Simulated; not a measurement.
Values are calculated unless marked as measured or tabulated.
Correlation energies from several functionals, in hartree. Species: Cs54+ 1s1; Ac11+ [Xe] 4f14 5d10; Ar [Ar]; P3+ [Ne] 3s2. Code: a radial shooting solver on a logarithmic mesh with Libxc functionals. Model: non-relativistic Kohn-Sham, PBE, spin-polarised, spherical densities, point nucleus. Every spin shell is full or empty, so the densities are truly spherical. Functionals are evaluated on that one density, not self-consistently.

functional,Cs54+,Ac11+,Ar,P3+
PW92,-0.074547,-8.7303,-1.4238,-1.0004
VWN5,-0.074461,-8.7649,-1.4302,-1.0052
Wigner,0,-4.2857,-0.92992,-0.62903
Chachiyo,-0.074384,-8.6472,-1.3980,-0.98321
PBE,-0.0059969,-5.1024,-0.70446,-0.44134
LYP,0,-4.4155,-0.75141,-0.51025
P86,-0.062389,-5.7416,-0.80001,-0.50753
PW91,-0.012026,-5.4893,-0.76876,-0.49138
OP (B88),0,-4.3780,-0.72581,-0.49165
TPSS,0,-5.1008,-0.70890,-0.44609
revTPSS,0,-5.1334,-0.72611,-0.45788
SCAN,0,-5.0767,-0.69195,-0.44725
r2SCAN,0,-5.0927,-0.69854,-0.45128

Cost: 4 timed runs behind this needed 0.1 to 0.41 s of wall time each, on one thread (processor not recorded).
